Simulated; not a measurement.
The numbers below are computed, except where a source is named.
Species: Rn4+. Configuration: [Hg] 6p2. Code: a radial shooting solver on a logarithmic mesh with Libxc functionals. Model: Dirac Kohn-Sham, PBE, spin-unpolarised, spherical densities, finite nucleus; open shells fill j = l - 1/2 first; Fermi nuclear charge, rms radius 5.6915 fm.

Radial electron density D(r) = 4 pi r^2 rho(r):

```
   r/bohr * D(r) (the largest magnitude, 163, reaches the edge; | marks zero)
 0.001057 |     *
  0.00123 |      *
 0.001421 |        *
 0.001654 |          *
 0.001925 |            *
 0.002224 |              *
 0.002589 |                 *
  0.00299 |                    *
  0.00348 |                        *
 0.004019 |                           *
 0.004679 |                               *
 0.005447 |                                   *
 0.006291 |                                      *
 0.007324 |                                        *
 0.008458 |                                          *
 0.009847 |                                           *
  0.01137 |                                          *
  0.01324 |                                         *
  0.01541 |                                       *
   0.0178 |                                      *
  0.02072 |                                     *
  0.02393 |                                       *
  0.02786 |                                          *
  0.03217 |                                               *
  0.03745 |                                                   *
   0.0436 |                                                      *
  0.05036 |                                                      *
  0.05862 |                                                  *
   0.0677 |                                              *
  0.07882 |                                           *
  0.09102 |                                            *
    0.106 |                                                *
   0.1234 |                                                    *
   0.1425 |                                                  *
   0.1659 |                                           *
   0.1915 |                                   *
    0.223 |                              *
   0.2575 |                               *
   0.2998 |                                   *
    0.349 |                                   *
   0.4031 |                              *
   0.4692 |                     *
   0.5419 |               *
   0.6309 |           *
   0.7286 |          *
   0.8482 |        *
   0.9875 |       *
     1.14 |     *
    1.328 |   *
    1.533 |  *
    1.785 | *
    2.061 |*
      2.4 |*
    2.794 *
    3.226 *
    3.756 *
    4.338 *
     5.05 *
    5.832 *
```

D(r) has 4 maxima, at r = 0.00993, 0.0465, 0.128, 0.325 bohr, and minima at 0.0199, 0.0820, 0.232 bohr, inside which lie 2.05, 10.97, 30.12 electrons.

The run behind this took 0.18 s of wall time on one thread (processor not recorded).
